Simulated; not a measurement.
**C2NZn−: where a starting geometry ends**

The starting geometry of this gas-phase triplet was optimised with GFN2-xTB as a singlet.

```xyz
4

C     0.4115   -0.5408   -0.1484
C    -0.9233   -0.6737   -0.0165
N     1.5752   -0.5765   -0.4353
Zn   -1.0759    0.5615    1.4160
```

Q: Predict what becomes of its bonds when it is optimised with PBE0-D3(BJ)/def2-SVPD.

A: It keeps its bonds.

The energy falls by 0.29 eV over 8 steps:

```
step  E − E(last) (eV)
   1             0.289
   2             0.153
   3             0.028
   4             0.004
   5             0.000
   6             0.000
   7             0.000
   8             0.000
```

Final geometry (Å):

```csv
atom,x (Å),y (Å),z (Å)
C,0.5440,-0.6039,-0.2480
C,-0.7692,-0.5410,0.1013
N,1.6751,-0.7241,-0.6238
Zn,-1.4625,0.6395,1.5862
```

Frequencies at the end are all real (lowest 89 cm⁻¹). Open shells are spin-unrestricted. The triplet needn't be the ground state. Run with an electronic-structure code, 63 s on 1 thread of Arm Neoverse V2, with other jobs on the host.
